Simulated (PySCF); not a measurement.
An unknown gives this computed stick spectrum. Method used: TDDFT CAM-B3LYP/def2-SVPD, vertical, gas phase, core orbitals frozen in the response in PySCF 2.14.0, density-fitted response routines. Geometries: GFN2-xTB, one conformer each.

```tsv
state	E (eV)	f	main configurations (H = HOMO, L = LUMO)
S1	3.91	0.0006	H→L (89%)
S2	5.99	0.0036	H→L+2 (29%), H→L+3 (21%), H→L+1 (14%)
S3	6.26	0.219	H-1→L (74%), H-2→L (12%)
S4	6.48	0.079	H-2→L (62%), H-1→L (19%)
S5	6.83	0.015	H→L+1 (52%), H→L+3 (19%)
S6	7.03	0.025	H-3→L (58%), H-4→L (22%)
S7	7.45	0.0056	H→L+2 (45%), H→L+3 (35%), H→L+1 (8%)
S8	7.60	0.0052	H→L+4 (52%), H-2→L+1 (12%), H→L+7 (9%)
```

Orbital energies (eV): HOMO-3 -11.00, HOMO-2 -9.99, HOMO-1 -9.45, HOMO -8.20, LUMO -0.16, LUMO+1 1.13, LUMO+2 1.66.

Task: Which structure fits? All have the formula C6H8O2.
A. `C1OC(=O)[C@@H]1CC=C`
B. `C=CC[C@@H]1CC(=O)O1`
C. `C=CC(=O)C(=O)CC`
D. `CO[C@H]1C(=O)C=C1C`
E. `COC(=O)[C@@H]1C=CC1`

Result: D. Its S1 lies at 3.91 eV; the nearest of the others has S1 at 2.67 eV. S1 is HOMO→LUMO (89%). Löwdin shares by element: HOMO oxygen 58%, carbon 24% or more (atoms not listed hold the other 19%); LUMO carbon 64% or more, oxygen 17% or more (atoms not listed hold the other 19%). At the same level the other candidates give, for their lowest levels:
- `C=CC[C@@H]1CC(=O)O1`: 5.98 eV (f 0.000); 7.47 eV (f 0.387); 7.60 eV (f 0.028); 7.91 eV (f 0.009); 7.97 eV (f 0.036); T1 4.49 eV; HOMO -9.40, LUMO 0.84 eV
- `C=CC(=O)C(=O)CC`: 2.67 eV (f 0.000); 4.49 eV (f 0.000); 5.25 eV (f 0.179); 5.74 eV (f 0.000); 6.80 eV (f 0.000); T1 2.18 eV; HOMO -8.69, LUMO -1.74 eV
- `COC(=O)[C@@H]1C=CC1`: 5.80 eV (f 0.011); 6.94 eV (f 0.121); 7.26 eV (f 0.033); 7.35 eV (f 0.024); 7.54 eV (f 0.007); T1 4.29 eV; HOMO -8.69, LUMO 0.99 eV
- `C=CC[C@@H]1COC1=O`: 5.92 eV (f 0.003); 7.48 eV (f 0.263); 7.53 eV (f 0.200); 7.84 eV (f 0.015); 7.91 eV (f 0.022); T1 4.51 eV; HOMO -9.26, LUMO 0.87 eV

Shape of the structure used: `[CH3:1][O:2][C@H:3]1[C:4](=[O:5])[CH:6]=[C:7]1[CH3:8]`: C1–O2–C3–C4 76°.
Triplets come from the Tamm–Dancoff approximation.

Cost: 5 timed runs behind this (TDDFT CAM-B3LYP/def2-SVPD; inputs of 16 atoms) took 37 to 96 s of wall time each (median 61 s), on one thread of Intel Xeon 6975P-C or Intel Xeon Platinum 8375C (where recorded). Some hosts were shared, so the times are rough.
